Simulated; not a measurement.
The numbers below are computed, except where a source is named.
All-electron atom: Gd XV in [Kr] 4d9 4f3 5s2 (not the ground configuration). Level of theory: scalar-relativistic Kohn-Sham, PBE, spin-polarised, spherical densities, finite nucleus; open shells are filled with parallel spins first (spin-orbit coupling, left out, can overturn this in heavy ions); Fermi nuclear charge, rms radius 5.1569 fm (a radial shooting solver on a logarithmic mesh with Libxc functionals).

X-ray form factor f0, the Fourier transform of the density (f0(0) = 50):

sin(theta)/lambda (1/angstrom)  f0 (electrons)
0.05                                    49.782
0.1                                     49.139
0.15                                    48.106
0.2                                     46.737
0.25                                    45.097
0.3                                     43.259
0.4                                     39.264
0.5                                     35.235
0.6                                     31.486
0.8                                     25.348
1                                       21.044
1.25                                    17.566
1.5                                     15.241
2                                       11.592

Run time: the calculation behind this needed 0.16 s on one thread (processor not recorded).
